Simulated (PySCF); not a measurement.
Frontier orbitals and the lowest excitations

Species: C₅H₁₄As₂.
SMILES with atom numbers: `[CH3:1][CH2:2][AsH:3][CH2:4][CH2:5][AsH:6][CH3:7]` (hydrogens: H8, H9, H10 on C1; H11, H12 on C2; H13 on As3; H14, H15 on C4; H16, H17 on C5; H18 on As6; H19, H20, H21 on C7)

Cartesian coordinates in Å at the PBE0-D3(BJ)/def2-SVP level; atoms count from 1:
```xyz
21
C5H14As2 angstrom
C     -2.8394   -0.3632   -1.2813
C     -2.5529   -0.5287    0.2022
As    -1.6154    1.0433    0.9567
C      0.1252    0.8496    0.0253
C      0.7544   -0.5299    0.0227
As     2.4611   -0.5566   -0.9911
C      3.5789    0.3665    0.3423
H     -3.4128    0.5556   -1.4837
H     -3.4233   -1.2111   -1.6734
H     -1.9115   -0.3071   -1.8731
H     -3.4919   -0.6180    0.7719
H     -1.9739   -1.4439    0.3978
H     -1.1599    0.3379    2.2353
H      0.7872    1.5884    0.5072
H     -0.0367    1.2151   -1.0029
H      0.0982   -1.2640   -0.4713
H      0.9303   -0.8865    1.0501
H      2.8536   -1.9675   -0.5515
H      3.4002   -0.0027    1.3621
H      4.6382    0.2227    0.0848
H      3.3650    1.4443    0.3047
```

Theory: TDDFT CAM-B3LYP/def2-SVPD, vertical, gas phase, core orbitals frozen in the response (PySCF 2.14.0, density-fitted response routines). The CAM-B3LYP/def2-SVPD calculation is non-relativistic and has no spin–orbit coupling, an omission that weighs most on arsenic.

Kohn–Sham orbitals with the atoms that hold most of them (Löwdin shares over 4%, at most four atoms; ? is withheld):

```tsv
orbital	ε (eV)	atoms
LUMO+2	1.54	As6 16%, As3 14%, H13 8%, C7 8%
LUMO+1	1.10	As6 15%, C7 13%, As3 11%, C2 7%
LUMO	1.00	?
HOMO	?	?
HOMO-1	-8.28	As6 41%, As3 20%, C7 8%, C5 7%
HOMO-2	-9.46	As3 18%, C4 18%, C2 15%, As6 11%
HOMO-3	-10.24	As3 26%, H13 19%, C2 14%, C1 10%
```

Task: Which atoms hold the LUMO, and with what shares?

Result: As6 (bonded to 2 C and H) 14%; As3 (bonded to 2 C and H) 12%; C7 (bonded to As and 3 H) 8%; C5 (bonded to As, C and 2 H) 7%. By element: arsenic 27%, carbon 15% or more.

Task: Which atoms hold the HOMO, and with what shares?

Result: As3 (bonded to 2 C and H) 39%; As6 (bonded to 2 C and H) 24%; C5 (bonded to As, C and 2 H) 11%; C4 (bonded to As, C and 2 H) 6%. By element: arsenic 62%, carbon 17% or more.

Task: What is the HOMO energy, and the HOMO–LUMO gap?

Result: ε(HOMO) = -7.83 eV; the gap is 8.83 eV (0.3243 hartree).

Task: How does S1 compare with the orbital gap of 8.83 eV?

Result: S1 is at 6.06 eV (f = 0.050), 2.77 eV below the gap, made of HOMO→LUMO (78%). Without the coupling terms of the response equations the lowest excitation would equal the gap.

Next come S2 at 6.16 eV (f 0.168), HOMO→LUMO+1 (65%), HOMO-1→LUMO (9%); S3 at 6.34 eV (f 0.0058), HOMO-1→LUMO+1 (39%), HOMO→LUMO+2 (33%), HOMO→LUMO+3 (10%); S4 at 6.34 eV (f 0.092), HOMO-1→LUMO (36%), HOMO→LUMO+3 (24%), HOMO-1→LUMO+2 (10%); S5 at 6.81 eV (f 0.318), HOMO→LUMO+4 (40%), HOMO→LUMO+5 (12%), HOMO-1→LUMO+6 (11%).

Löwdin shares depend on the basis, the more so with diffuse functions.

One conformer stands for the species.

Cost: the TDDFT CAM-B3LYP/def2-SVPD run behind this (21 atoms in its input) took 18 min on one thread of Intel Xeon at 2.5 GHz, with a peak memory of 1.5 GiB. The host was shared with other jobs, which can slow a run.
